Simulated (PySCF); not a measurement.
Compound: PtCpH(PH3), C5H9PPt (singlet state).
Structure used (PBE0-D3(BJ)/def2-SVP), in Å, numbered top down from 1:
```
atom  x, y, z in Å
Pt1    0.194   -0.012   -0.703
C2     1.684   -0.201    0.977
C3     0.713   -1.201    1.297
C4    -0.502   -0.529    1.556
C5    -0.259    0.889    1.532
C6     1.089    1.097    1.200
H7     2.735   -0.382    0.755
H8     0.868   -2.278    1.278
H9    -1.451   -1.002    1.805
H10   -0.999    1.664    1.729
H11    1.594    2.056    1.100
H12    1.167    0.053   -1.918
P13   -1.348   -0.038   -2.261
H14   -1.004    0.391   -3.567
H15   -2.538    0.727   -2.098
H16   -1.975   -1.268   -2.615
```

Method used: TDDFT B3LYP/def2-SVPD, vertical, gas phase, core orbitals frozen in the response, def2 core potentials past Kr in PySCF. Spin–orbit coupling is left out.

Ground-to-excited transition dipoles (e·a0, same axes as the geometry; the sign carries no meaning), for the states with f of 0.002 or more among the lowest 10:

```tsv
state	E (hartree)	μx	μy	μz
S2	0.1609	-0.329	-0.020	0.215
S4	0.1711	-0.087	-0.075	-0.374
S6	0.1868	-0.083	-0.009	-0.200
S7	0.1938	0.444	0.049	1.239
S8	0.1974	0.060	-0.115	0.223
S9	0.2058	-0.108	0.180	-0.174
S10	0.2073	0.041	0.402	-0.134
```

Q: Work out the oscillator strengths.

A: f = (2/3) ΔE |μ|² with ΔE in hartree (27.2114 eV).

```json
{"state": "S2", "|μ|² (au)": "0.155", "|μ| (D)": "1.00", "f": "0.017"}
{"state": "S4", "|μ|² (au)": "0.153", "|μ| (D)": "0.99", "f": "0.017"}
{"state": "S6", "|μ|² (au)": "0.047", "|μ| (D)": "0.55", "f": "0.006"}
{"state": "S7", "|μ|² (au)": "1.734", "|μ| (D)": "3.35", "f": "0.224"}
{"state": "S8", "|μ|² (au)": "0.067", "|μ| (D)": "0.66", "f": "0.009"}
{"state": "S9", "|μ|² (au)": "0.074", "|μ| (D)": "0.69", "f": "0.010"}
{"state": "S10", "|μ|² (au)": "0.181", "|μ| (D)": "1.08", "f": "0.025"}
```

Q: What angle do the transition dipoles of S4 and S10 make?

A: |cos θ| = |μa·μb| / (|μa| |μb|) = 0.10, so θ ≈ 84° (taken between 0 and 90°, since the signs are arbitrary).

Q: What peak molar absorption coefficient would the strongest computed level give as a lone Gaussian band 0.5 eV wide at half height?

A: ε(max) = 2.175×10⁸ f / FWHM, with the width in cm⁻¹. S7: 2.175×10⁸ × 0.2240 / 4033 ≈ 12000 L mol⁻¹ cm⁻¹.

The vertical ionisation energy (ΔSCF) is 7.00 eV, 1.36 eV above S10.

Hardware: an Intel Xeon at 2.50 GHz with one thread, no GPU, shared host. Cost: 5.1 min wall, 4.4 min CPU (grids of density and orbitals included), 1.1 GiB resident at most.
